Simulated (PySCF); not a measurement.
The aim was a calculation of C4H11Al, singlet, geometry from GFN2-xTB (such geometries of metal compounds can be far from the true shape) with BHANDHLYP/6-31G in PySCF.

The PySCF input:
```python
from pyscf import gto, scf, dft

mol = gto.M(
    atom='''
Al   -1.41192386    1.70906599    0.96838008
H    -1.43186641    2.30223492    2.40113179
H    -2.02285938    2.65102295   -0.10132588
C    -0.61147894   -0.05883255    0.51296652
C     0.80971534    0.12105695   -0.06564121
C     1.49330623   -1.19817963   -0.43503184
C     0.85347629   -1.89236746   -1.63218390
H    -0.54209409   -0.73166408    1.38374958
H    -1.21668506   -0.60374595   -0.22857445
H     0.76392517    0.76077524   -0.95357808
H     1.43045346    0.64141605    0.67220021
H     2.54183083   -0.99347916   -0.66749635
H     1.47237059   -1.86820281    0.42822732
H     0.83473568   -1.22591116   -2.49212019
H    -0.16606661   -2.19937723   -1.41254032
H     1.42115263   -2.78099061   -1.89927218
''',
    basis='6-31g',
    verbose=4,
)

mf = dft.RKS(mol)
mf.xc = '0.5*HF + 0.5*B88 + LYP'
mf.kernel()
```

The log (banner, timings and long lists left out):

```
[INPUT] 11 H      1.430453460000   0.641416050000   0.672200210000 AA    2.703165273336   1.212100666400   1.270274297775 Bohr   0.0
[INPUT] 12 H      2.541830830000  -0.993479160000  -0.667496350000 AA    4.803364123676  -1.877403522863  -1.261385290647 Bohr   0.0
[INPUT] 13 H      1.472370590000  -1.868202810000   0.428227320000 AA    2.782377168964  -3.530391656043   0.809232353856 Bohr   0.0
[INPUT] 14 H      0.834735680000  -1.225911160000  -2.492120190000 AA    1.577421821603  -2.316636345448  -4.709424628599 Bohr   0.0
[INPUT] 15 H     -0.166066610000  -2.199377230000  -1.412540320000 AA   -0.313820411335  -4.156220609305  -2.669314344705 Bohr   0.0
[INPUT] 16 H      1.421152630000  -2.780990610000  -1.899272180000 AA    2.685589251905  -5.255310607887  -3.589104256206 Bohr   0.0

nuclear repulsion = 211.110380760502
number of shells = 49
number of NR pGTOs = 178
number of NR cGTOs = 71
basis = 6-31g
ecp = {}

******** <class 'pyscf.dft.rks.RKS'> ********
method = RKS
initial guess = minao
damping factor = 0
level_shift factor = 0
DIIS = <class 'pyscf.scf.diis.CDIIS'>
diis_start_cycle = 1
diis_space = 8
diis_damp = 0
SCF conv_tol = 1e-09
SCF conv_tol_grad = None
SCF max_cycles = 50
direct_scf = True
direct_scf_tol = 1e-13
XC library pyscf.dft.libxc version 7.1.2
    S. Lehtola, C. Steigemann, M. J. T. Oliveira, and M. A. L. Marques,  SoftwareX 7, 1–5 (2018)
XC functionals = 0.5*HF + 0.5*B88 + LYP
Traceback (most recent call last):
  File "input.py", line 28, in <module>
  File "<string>", line 2, in kernel
  File "site-packages/pyscf/scf/hf.py", line 2089, in scf
  File "site-packages/pyscf/dft/rks.py", line 556, in dump_flags
  File "site-packages/pyscf/dft/rks.py", line 367, in dump_flags
  File "site-packages/pyscf/dft/libxc.py", line 301, in xc_reference
  File "site-packages/pyscf/dft/libxc.py", line 1435, in _get_xc
  File "site-packages/pyscf/dft/libxc.py", line 1426, in _get_system_xc
  File "site-packages/pyscf/dft/libxc.py", line 1279, in __init__
  File "site-packages/pyscf/dft/libxc.py", line 686, in parse_xc
  File "site-packages/pyscf/dft/libxc.py", line 637, in parse_token
KeyError: "LibXCFunctional: name 'LYP' not found."
```

What went wrong, and how is it mended?

The text has no comma between exchange and correlation. The program stops before any SCF cycle: `KeyError: "LibXCFunctional: name 'LYP' not found."`. Mend: '0.5*HF + 0.5*B88, LYP'.
```diff
 mf = dft.RKS(mol)
-mf.xc = '0.5*HF + 0.5*B88 + LYP'
+mf.xc = 'bhandhlyp'
 mf.kernel()
```
The mended run converges to -401.26653 Eh.
